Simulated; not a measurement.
Two structures of C7H17B, singlet, reached by relaxing down either side of one saddle point (PBE0-D4/def2-TZVP). Energies are electronic, without zero-point energy. Basis: def2-TZVPP and def2-QZVPP; cores frozen in the correlated methods. Extrapolation: Hartree–Fock as exp(−7.88 √X), correlation as X^−2.97. First:

```
25
angstrom
B 1.1317 -0.7451 -0.7967
C 1.8433 -0.4077 0.5644
C 1.1344 0.3164 -1.9567
C 0.6852 -2.2246 -1.0883
C -1.7867 -0.2052 -0.1377
C -1.4233 0.7030 0.7649
C -1.1493 2.1247 0.3959
C -1.2682 0.3663 2.2124
H 2.8950 -0.7111 0.4542
H 1.8585 0.6557 0.8160
H 1.4566 -0.9739 1.4151
H 0.4111 0.1206 -2.7516
H 2.1295 0.2713 -2.4243
H 1.0173 1.3459 -1.6095
H 0.4055 -2.7925 -0.1979
H 1.5599 -2.7367 -1.5169
H -0.1090 -2.3106 -1.8336
H -1.9889 -1.2321 0.1442
H -1.9071 0.0539 -1.1835
H -1.2939 2.3036 -0.6697
H -1.8046 2.8018 0.9538
H -0.1219 2.4003 0.6574
H -1.9561 0.9618 2.8221
H -0.2573 0.6031 2.5591
H -1.4615 -0.6892 2.4065
```

Second:

```csv
atom,x (Å),y (Å),z (Å)
B1,0.0891,-0.7777,-1.3189
C2,1.0078,-0.0664,1.5145
C3,0.2697,0.2168,-2.5200
C4,0.8584,-2.1441,-1.3572
C5,-0.8807,-0.4653,-0.1121
C6,-0.3117,0.4811,0.9744
C7,-0.0835,1.8827,0.4147
C8,-1.3170,0.5700,2.1199
H9,1.7795,-0.0974,0.7395
H10,1.3823,0.5608,2.3286
H11,0.8844,-1.0812,1.9027
H12,0.2381,-0.3148,-3.4781
H13,1.2835,0.6385,-2.4695
H14,-0.4346,1.0497,-2.5535
H15,1.1277,-2.5286,-0.3701
H16,1.7355,-2.1613,-2.0090
H17,0.1478,-2.8749,-1.7742
H18,-1.1668,-1.3988,0.3889
H19,-1.8060,-0.0098,-0.4893
H20,0.6691,1.8887,-0.3765
H21,-1.0078,2.2958,0.0012
H22,0.2600,2.5571,1.2044
H23,-2.2773,0.9565,1.7675
H24,-0.9541,1.2362,2.9086
H25,-1.4934,-0.4137,2.5635
```

Q: Which bonds change from the first to the second?

A: C₃H₉B ([CH3][B]([CH3])[CH3]) + C₄H₈ (C=C(C)C) → C₇H₁₇B ([CH3][B]([CH3])[CH2][C]([CH3])([CH3])[CH3]); bonds formed: B1–C5, C2–C6; bonds broken: B1–C2.

Q: Give the saddle point's structure and its height above each. (To be estimated.)

A: By the calculation: 116.6 kJ/mol above the first and 184.2 kJ/mol above the second (CCSD(T) at an estimated basis limit (MP2 extrapolated from triple and quadruple zeta, plus CCSD(T) − MP2 in triple zeta)).
B1  (0.222, -0.534, -0.791)
C2  (1.313, 0.043, 0.618)
C3  (0.810, 0.217, -2.078)
C4  (0.465, -2.112, -0.658)
C5  (-1.336, -0.134, -0.496)
C6  (-0.676, 0.513, 0.612)
C7  (-0.600, 2.012, 0.546)
C8  (-0.942, -0.043, 1.981)
H9  (2.146, -0.119, -0.068)
H10  (1.483, 1.026, 1.052)
H11  (1.358, -0.715, 1.395)
H12  (0.263, -0.099, -2.973)
H13  (1.867, -0.026, -2.243)
H14  (0.741, 1.309, -2.040)
H15  (0.070, -2.545, 0.267)
H16  (1.528, -2.373, -0.710)
H17  (-0.039, -2.624, -1.485)
H18  (-1.970, -0.979, -0.246)
H19  (-1.763, 0.528, -1.244)
H20  (-0.226, 2.352, -0.419)
H21  (-1.618, 2.398, 0.662)
H22  (0.018, 2.438, 1.339)
H23  (-1.956, 0.259, 2.263)
H24  (-0.249, 0.341, 2.732)
H25  (-0.908, -1.133, 1.984)
(Å)

T1 diagnostic: at most 0.012.

Labels in which every atom is bracketed show which atoms are joined, not bond orders.

For scale, one of the runs: CCSD(T)/def2-TZVPP, 486 basis functions, launched by `dft run in.yaml --threads 4 --pin off --events-out ev --progress --plain --max-ram 66560MiB --backend cuda --devices 0, --max-vram 37GiB`. Hardware: 4 CPU threads of an AMD EPYC 7R13 and a share of one NVIDIA H100, shared host. Wall time 53 s; peak host memory 1.3 GiB.
